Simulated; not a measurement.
Reactions of CH$_{4}$BFSe (`CB(F)[SeH]`).

Calculated with an electronic-structure code (gas phase, PBE0-D4/def2-TZVP geometries, no zero-point term in ΔE). CCSD(T)/CBS is the MP2 limit (def2-TZVPP, def2-QZVPP) plus CCSD(T) − MP2 in def2-TZVPP, frozen cores. This one scheme is used for every species, atoms too. Functionals use def2-TZVPP. B3LYP here is the variant with VWN-RPA as its local correlation; programs differ in this. No spin–orbit coupling; open shells (•) take unrestricted orbitals. Spin–orbit coupling would lower the free atoms: a little for F. For Se outer-core shells are correlated without core-valence functions, so the limit isn't a true one: a few kJ/mol of doubt a bond, and 10 to 20 or more in all where bonds break to atoms. Scalar relativity is left out up to krypton. One conformer a species, not always the lowest.

```csv
reaction,B2PLYP (kJ/mol),PBE0-D4 (kJ/mol),B3LYP-D4 (kJ/mol),CCSD(T)/CBS(def2) (kJ/mol)
`CB(F)[SeH]` + `C[Si]O` → `FB[SeH]` + `CC[Si]O`,65,65,64,63
`CB(F)[SeH]` + `OPO` → `OP(O)[SeH]` + `CBF`,40,38,34,42
`CB(F)[SeH]` + `F[SiH](F)[SeH]` → `F[Si](F)([SeH])[SeH]` + `CBF`,7,3,2,5
`CB(F)[SeH]` → `C[Se]BF`,54,58,55,55
`CB(F)[SeH]` → `C[B][SeH]`• + F•,689,678,684,701
`CB(F)[SeH]` + `C1=NC1` → `[SeH]C1=NC1` + `CBF`,83,87,81,91
`CB(F)[SeH]` + `[SeH][SiH]1BO1` → `CB([SeH])[SeH]` + `F[SiH]1BO1`,-2,3,1,-8
`CB(F)[SeH]` + `[NH2][Al]([Cl])[Cl]` → `NB(F)[SeH]` + `[CH3][Al]([Cl])[Cl]`,-14,-18,-15,-12
`CB(F)[SeH]` + `CC(C)(O)F` → `C[Se]B(C)F` + `CC(O)F`,23,25,22,27
`CB(F)[SeH]` + `O[SiH2]CC[SiH3]` → `CB(F)[SiH2]O` + `[SiH3]CC[SeH]`,139,141,140,143
```

Largest T1 diagnostic: 0.015, for `F[SiH]1BO1`.

Wall times of runs on species here (5 to 15 atoms): PBE0-D4/def2-TZVPP single point (25 runs), 1.1 to 10 s each on 2 to 4 threads, plus one NVIDIA H100 GPU for one of the runs; PBE0-D4/def2-TZVP vibrational analysis (22 runs), 30 s to 5.4 min each on 2 to 4 threads, plus one NVIDIA H100 GPU for one of the runs. They ran on various AMD EPYC, Arm Neoverse and Intel Xeon processors (where recorded). Some hosts and some GPUs were shared, and the program was a development build.
